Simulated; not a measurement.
Species: Bk2+. Configuration: [Rn] 5f8 7p1 (not the ground configuration).

Method: scalar-relativistic Kohn-Sham, r2SCAN, spin-unpolarised, spherical densities, finite nucleus; meta-GGA in the generalised Kohn-Sham scheme; Fermi nuclear charge, rms radius 5.82 fm (estimated from 0.836 A^(1/3) + 0.57 fm); computed with a radial shooting solver on a logarithmic mesh with Libxc functionals.

Energy parts (eV):
total: -872147.75
kinetic: 1048956.20
electron-nucleus: -2227104.71
Hartree: 320130.94
exchange-correlation: -14130.18

Orbitals (lengths in bohr, moments of r in powers of bohr; <r^-3> diverges for s and p1/2; r(max) is where P^2 peaks):
orbital,occ.,eigenvalue (eV),<r^-3>,<1/r>,r(max)
1s,2,-132224.2,-,135.3,0.007358
2s,2,-25294.18,-,31.95,0.04442
2p,6,-20610.69,59720,25.86,0.03857
3s,2,-6526.631,-,11.73,0.1261
3p,6,-5238.574,14820,10.03,0.1302
3d,10,-4206.477,1560,9.234,0.1069
4s,2,-1738.694,-,5.128,0.2802
4p,6,-1317.554,4011,4.454,0.3018
4d,10,-922.6208,389.4,4.018,0.3045
4f,14,-516.3444,88.77,3.676,0.2624
5s,2,-412.4823,-,2.342,0.5755
5p,6,-279.5063,994.4,2.008,0.6410
5d,10,-146.1467,81.09,1.686,0.7164
5f,8,-24.7488,9.525,1.143,0.8880
6s,2,-76.5778,-,1.004,1.211
6p,6,-44.4535,161.6,0.7947,1.452
7p,1,-11.8010,19.17,0.2904,3.862

The highest occupied level is 7p at -11.801 eV. Summed over all electrons, <r^2> = 69.66 bohr^2, which gives a Langevin (diamagnetic) susceptibility term of -55.2 x 10^-6 cm^3/mol. The density falls to 0.001 e/bohr^3 at r = 4.69 bohr.

The run behind this took 0.18 s of wall time on one thread (processor not recorded).
